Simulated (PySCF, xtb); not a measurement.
Ga(F)(Cl)2(SH2) (Cl2FGaH2S), SMILES S.[Cl][Ga]([Cl])[F] (of its parts, which are bonded in the computed structure), neutral, multiplicity 1.

xtb 6.7.1 with GFN2-xTB at its own geometry gives an orbital gap of 4.90 eV and a dipole moment of 2.81 D.

Geometry: B3LYP-D3(BJ)/def2-SVP. The geometry has at least one imaginary mode, so it is a saddle point at that level. The structure was generated by enumeration; whether it is a known compound was not checked.

Task: What does PBE/def2-TZVP (PySCF) give? (Estimate from the structure and the level; the computed values follow.)

Result: gap 5.46 eV (levels -7.54 and -2.08 eV), dipole 4.46 D.
